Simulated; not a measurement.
Q: Species: Rg0.375+. Configuration: [Rn] 5f14 6d9.625 7s1 (fractional occupations, a model configuration). Calculated with a radial shooting solver on a logarithmic mesh with Libxc functionals: Dirac Kohn-Sham, PBE, spin-unpolarised, spherical densities, finite nucleus; open shells are shared between the two j in proportion to 2j + 1; Fermi nuclear charge, rms radius 6.05 fm (estimated from 0.836 A^(1/3) + 0.57 fm).

Spin-orbit splittings of the eigenvalues, e(l+1/2) - e(l-1/2), with zeta = 2 splitting/(2l+1) and mean radii in bohr:

| shell | occ. | splitting (eV) | zeta (eV) | <r> j=l-1/2 | <r> j=l+1/2 |
|---|---|---|---|---|---|
| 2p | 6 | 10300 | 6866 | 0.03187 | 0.04508 |
| 3p | 6 | 2484 | 1656 | 0.1003 | 0.1239 |
| 3d | 10 | 429.5 | 171.8 | 0.1056 | 0.1120 |
| 4p | 6 | 704.5 | 469.7 | 0.2284 | 0.2715 |
| 4d | 10 | 115.0 | 45.98 | 0.2630 | 0.2745 |
| 4f | 14 | 33.67 | 9.621 | 0.2539 | 0.2593 |
| 5p | 6 | 199.7 | 133.2 | 0.4700 | 0.5552 |
| 5d | 10 | 28.44 | 11.38 | 0.5888 | 0.6146 |
| 5f | 14 | 5.824 | 1.664 | 0.7232 | 0.7410 |
| 6p | 6 | ? | ? | 1.023 | 1.265 |
| 6d | 9.625 | 2.807 | 1.123 | 1.734 | 1.895 |

Estimate the 6p splitting.

A: 39.96 eV (zeta = 26.64 eV).

Time and hardware: the calculation behind this needed 0.17 s of wall time on one thread (processor not recorded).
